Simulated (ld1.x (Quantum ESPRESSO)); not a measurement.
**What the settings do to the PAW potential of Po**

Base potential:

| Quantity | Value |
| --- | --- |
| Element | Po |
| Generator | ld1.x (Quantum ESPRESSO) 7.5 |
| Type | PAW |
| Functional | PBE |
| Relativity | scalar-relativistic |
| Frozen core | [Xe] 4f14 |
| Valence charge | 16 |
| Reference configuration | 5d10 6s2 6p4 |
| Partial waves | 6s (bound): rcut 2.00, rcutus 2.15 bohr; 6s channel at 2.05 Ry: rcut 2.00, rcutus 2.15 bohr; 6p (bound): rcut 1.85, rcutus 2.20 bohr; 6p channel at 4.05 Ry: rcut 1.85, rcutus 2.20 bohr; 5d (bound): rcut 1.35, rcutus 1.85 bohr; 5d channel at -1.3 Ry: rcut 1.35, rcutus 1.85 bohr |
| Local potential | all-electron potential smoothed inside 1.95 bohr (lloc = -1) |
| Core correction | a·sin(br)/r model core, default radius (ld1.x builds one for every PAW set, though the input has nlcc=.false.) |
| Augmentation charge | BESSEL, radius 1.40 bohr |

All-electron outer shells of the reference configuration (PBE, scalar-relativistic, ld1.x):

```csv
shell,level (eV),outermost node (bohr),outermost maximum (bohr)
5s,-171.91,0.43,0.76
5p,-106.19,0.47,0.83
5d,-33.23,0.50,0.99
6s,-16.91,0.96,1.79
6p,-5.62,1.11,2.30
```

Cutoffs, loose and tight: the cutoffs (Ry, on a coarse ladder) from which the occupation-weighted sum of valence levels, in a spherical-Bessel basis at the reference potential, stays within 10 and 1 mRy of its value at 400 Ry. They do not see the model core or the augmentation charge, which bear on the density cutoff. Test errors are all-electron minus pseudo excitation energies from the reference, over the configurations 5d10 6s2 6p3; 5d10 6s2 6p2; 5d10 6s2 6p1; 5d10 6s2 6p3.5; 5d9 6s2 6p4; 5d10 6s0 6p6; 5d10 6s2 6p4.3. A dash means not determined; rows that change the core or the reference have their own tests.

The default core radius of the base comes out at 0.81 bohr.

| change | outcome | cutoff, loose | cutoff, tight | bound ghosts | largest test error (meV) |
| --- | --- | --- | --- | --- | --- |
| base | generated | 35 Ry | 60 Ry | none | +47 |
| core correction a·sin(br)/r model core inside 0.86 bohr | generated | 35 Ry | 70 Ry | none | +100 |
| core correction a·sin(br)/r model core inside 1.22 bohr | generated | 35 Ry | 70 Ry | none | +76 |
| core correction a·sin(br)/r model core inside 1.46 bohr | generated | 35 Ry | 70 Ry | none | +60 |
| core correction a·sin(br)/r model core inside 1.78 bohr | generated | 35 Ry | 70 Ry | none | +50 |
| core correction a·sin(br)/r model core inside 2.10 bohr | generated | 35 Ry | 70 Ry | none | +47 |

Run times: 6 timed runs behind this took 2.4 to 3.6 s of wall time each (median 2.4 s), on one thread (processor not recorded).
